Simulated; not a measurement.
Cost and result for the atomization energy of C$_{2}$H$_{5}$BClFO, SMILES `CCOB(F)Cl` (11 atoms, 10 bonds).

```xyz
11

C    -0.7333    0.5733   -1.1011
C     0.3679   -0.3509   -0.6457
O     0.9974    0.1525    0.5292
B     0.6399   -0.1504    1.7767
F     1.2942    0.4123    2.7760
Cl   -0.6642   -1.2715    2.1809
H    -0.3478    1.5806   -1.2686
H    -1.5313    0.6237   -0.3573
H    -1.1624    0.2080   -2.0368
H    -0.0165   -1.3563   -0.4558
H     1.1560   -0.4213   -1.3974
```

Charge 0, multiplicity 1. The structure was optimised at the PBE0-D4/def2-TZVP level. It is one conformer, not always the lowest. Program: an electronic-structure code. All runs use 4 threads of a server CPU on a shared host. Times are those of one run each, without the atoms' runs, and a repeat can differ threefold. Electronic energies, without spin–orbit coupling; frozen cores. CCSD(T)/CBS adds CCSD(T) − MP2 in def2-TZVPP to the MP2 limit, and its time is that of the two runs behind it. T1 = 0.011. B3LYP takes the VWN-RPA correlation (the form of Gaussian; ORCA's B3LYP/G).

CCSD(T)/CBS is a level of theory with its own doubt, some kJ/mol a heavy atom from the limit and from the frozen cores, so smaller differences don't rank the functionals.

```json
{"level": "LDA (SPW92)/def2-TZVPP", "functions": "267", "wall time": "2.2 s", "atomization (kJ/mol)": "5256.3", "difference from CCSD(T)/CBS": "698.9", "per bond": "69.9"}
{"level": "revPBE-D4/def2-TZVPP", "functions": "267", "wall time": "3.5 s", "atomization (kJ/mol)": "4548.3", "difference from CCSD(T)/CBS": "-9.1", "per bond": "-0.9"}
{"level": "BLYP-D4/def2-TZVPP", "functions": "267", "wall time": "4 s", "atomization (kJ/mol)": "4553.4", "difference from CCSD(T)/CBS": "-4.0", "per bond": "-0.4"}
{"level": "PBE-D4/def2-TZVPP (with forces)", "functions": "267", "wall time": "4.3 s", "atomization (kJ/mol)": "4675.3", "difference from CCSD(T)/CBS": "117.9", "per bond": "11.8"}
{"level": "BHLYP-D4/def2-TZVPP", "functions": "267", "wall time": "6 s", "atomization (kJ/mol)": "4421.0", "difference from CCSD(T)/CBS": "-136.4", "per bond": "-13.6"}
{"level": "r2SCAN-D4/def2-TZVPP (with forces)", "functions": "267", "wall time": "9 s", "atomization (kJ/mol)": "4594.5", "difference from CCSD(T)/CBS": "37.1", "per bond": "3.7"}
{"level": "B3LYP-D4/def2-TZVPP (with forces)", "functions": "267", "wall time": "9 s", "atomization (kJ/mol)": "4554.8", "difference from CCSD(T)/CBS": "-2.6", "per bond": "-0.3"}
{"level": "ωB97X-V/def2-TZVPP", "functions": "267", "wall time": "14 s", "atomization (kJ/mol)": "4567.8", "difference from CCSD(T)/CBS": "10.4", "per bond": "1.0"}
{"level": "CCSD(T)/def2-SVP", "functions": "113", "wall time": "14 s", "atomization (kJ/mol)": "4381.7", "difference from CCSD(T)/CBS": "-175.7", "per bond": "-17.6"}
{"level": "B97M-V/def2-TZVPP", "functions": "267", "wall time": "17 s", "atomization (kJ/mol)": "4585.5", "difference from CCSD(T)/CBS": "28.1", "per bond": "2.8"}
{"level": "MP2/def2-QZVPP", "functions": "505", "wall time": "43 s", "atomization (kJ/mol)": "4636.5", "difference from CCSD(T)/CBS": "79.1", "per bond": "7.9"}
{"level": "CCSD(T)/def2-TZVPP", "functions": "267", "wall time": "7.6 min", "atomization (kJ/mol)": "4452.1", "difference from CCSD(T)/CBS": "-105.3", "per bond": "-10.5"}
{"level": "CCSD(T)/CBS(def2)", "functions": "–", "wall time": "8.3 min", "atomization (kJ/mol)": "4557.4", "difference from CCSD(T)/CBS": "0.0", "per bond": "0.0"}
```

From PBE to PBE0 (25 % exact exchange), in def2-TZVPP and without D4, the atomization energy moves by −84.7 kJ/mol: exact exchange takes away binding that semilocal exchange gives to molecules. At CCSD(T), def2-SVP lies −175.7 kJ/mol from the extrapolated value and def2-TZVPP −105.3 kJ/mol: correlation converges slowly with the basis, and small sets miss more of it in the bonded molecule than in its fragments. The D4 term adds +35.1 kJ/mol with B3LYP and +18.5 kJ/mol with PBE0; it sums over pairs of atoms, weighted by their polarisabilities, and B3LYP, whose exchange is more repulsive, gets the larger term.

Hardware used for the timed runs behind this: 2 to 4 threads of AMD EPYC 7B13 (where recorded). Some machines were shared with other jobs. The program was a development build.
